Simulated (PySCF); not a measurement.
**Telling isomers of C$_{5}$H$_{11}$PSi$_{2}$ apart by NMR**

PySCF 2.14.0 with density-fitted response routines calculation with GFN2-xTB structure and shieldings: GIAO PBE0/pcSseg-1; no solvent model, relativity neglected, equivalent nuclei averaged, a single conformation.

δ = σ(ref) − σ, references computed at the same level: $^{1}$H (31.72 ppm), $^{13}$C (186.93 ppm) vs TMS. Splittings of carbon signals by F and P are missing where no couplings were computed. Where no couplings were computed, multiplicities follow the n + 1 count of equivalent neighbours, and m marks all less simple cases (inequivalent or close neighbours, rings, F or P nearby). Shifts are as computed. Against solution values, carbons near 30 ppm lie about +3 ppm off and those near 130 ppm about +5 ppm. Of 1211 compounds with measured shifts, 218 miss one by over three times the rms of a fit or turn the order of signals round; such compounds aren't used in these exercises.

(1) Tabulate the signals of `[SiH3]C1C=CP([SiH3])C=C1`, `C#C[Si@@](C)(P)[SiH2]C=C` and their relative energies.

(2) What is the quickest way to tell [SiH3]C1C=CP([SiH3])C=C1 from C#C[Si@@](C)(P)[SiH2]C=C?

Answers

(1) 
| SMILES | carbon types | δC | δH | E rel. (kcal/mol) |
| --- | --- | --- | --- | --- |
| [SiH3]C1C=CP([SiH3])C=C1 | 5×CH | 136.1, 126.6, 32.4 | 6.38 (m, 2H), 5.94 (m, 2H), 3.95 (m, 3H), 3.78 (d, 3H), 3.04 (m, 1H) | 0.0 |
| C#C[Si@@](C)(P)[SiH2]C=C | 1×C 2×CH 1×CH2 1×CH3 | 144.8, 137.3, 106.4, 90.6, 0.6 | 6.46 (m, 1H), 6.35 (m, 1H), 6.25 (m, 1H), 4.34 (m, 1H), 4.32 (m, 1H), 2.09 (s, 1H), 1.13 (m, 2H), 0.44 (m, 3H) | 14.4 |

Energies are electronic energies at PBE0/pcSseg-1 on these geometries, without zero-point or thermal terms, each for the one conformer computed, which needn't be the lowest.

(2) Count the carbon signals: 3 against 5. The first has an allylic sp3 CH bonded to Si at 32.4 ppm, the second a terminal =CH2 carbon at 144.8 ppm. Their most deshielded carbons lie at 136.1 and 144.8 ppm.

Run times: of two timed runs behind this (PBE0/pcSseg-1 NMR shielding; inputs of 19 atoms), the shorter took 32 s of wall time and the longer 58 s, on one thread of Arm Neoverse V1 (where recorded). Some hosts were shared, so the times are rough.
